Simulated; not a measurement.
Correlation energies from several functionals, in hartree. Species: Cr [Ar] 3d5 4s1; Hs+ [Rn] 5f14 6d5 7s2; K+ [Ar]; Hs+ [Rn] 5f14 6d5 7s2. Calculated with a radial shooting solver on a logarithmic mesh with Libxc functionals: non-relativistic Kohn-Sham, exchange-only B88, spin-polarised, spherical densities, point nucleus. Every spin shell is full or empty, so the densities are truly spherical. Functionals are evaluated on that one density, not self-consistently.

functional        Cr      Hs+        K+      Hs+
PW92         -1.9348  -11.617   -1.4702  -11.617
VWN5         -1.9445  -11.662   -1.4770  -11.662
PZ           -1.9248  -11.628   -1.4677  -11.628
Wigner       -1.1070  -5.7261  -0.93930  -5.7261
PBEsol       -1.1334  -7.8074  -0.83888  -7.8074
PW91         -1.0713  -7.5057  -0.79116  -7.5057
AM05         -1.7730  -11.019   -1.3371  -11.019
OP (B88)    -0.96553  -5.8493  -0.74837  -5.8493
TPSS        -0.98099  -7.0138  -0.72760  -7.0138
revTPSS     -0.99982  -7.0629  -0.74406  -7.0629
r2SCAN      -0.99925  -7.0915  -0.71603  -7.0915
Tao-Mo      -0.92167  -6.8961  -0.66888  -6.8961

Time and hardware: 4 timed runs behind this took 0.29 to 0.73 s of wall time each, on one thread (processor not recorded).
